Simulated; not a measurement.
input.yaml

```yaml
crystal:
  periodic: [false, false, false]
  atoms:
    - { symbol: B, position_ang: [0.0, 0.0, 0.0] }
    - { symbol: O, position_ang: [0.0, 0.0, 1.76] }
    - { symbol: H, position_ang: [-0.9095, -0.2814, 2.0971] }
    - { symbol: O, position_ang: [1.2211, 0.0, -0.705] }
    - { symbol: H, position_ang: [1.5209, -0.9519, -0.8599] }
    - { symbol: O, position_ang: [-1.2211, 0.0, -0.705] }
    - { symbol: H, position_ang: [-1.7308, -0.8467, -0.4965] }
    - { symbol: S, position_ang: [0.0982, 2.076, 0.6906] }
    - { symbol: H, position_ang: [0.6507, 2.1151, 1.9763] }
    - { symbol: H, position_ang: [0.0529, 1.1186, 1.6867] }
basis:
  gaussian: { orbitals: def2-mTZVP }
hamiltonian:
  xc: pbe
  dispersion: d4
relax:
  f_tol: 0.15
  max_steps: 25
  restrain:
    - { distance: [0, 7], at: 3.09, k: 30.0 }
    - { distance: [9, 1], at: 2.21, k: 30.0 }
    - { distance: [0, 1], at: 1.41, k: 30.0 }
    - { distance: [9, 7], at: 1.4, k: 30.0 }
```

Launched with:

```bash
$ dft run input.yaml --threads 4 --pin off --max-ram 5120MiB --backend cpu --events-out ev --progress --plain --runs-dir out
```

Hardware: 4 threads of Arm Neoverse V2 (shared host).

Task: Roughly how long does this run take, and how much memory?

Result: 23 s, with a peak of 0.16 GiB, for 19 ionic steps.
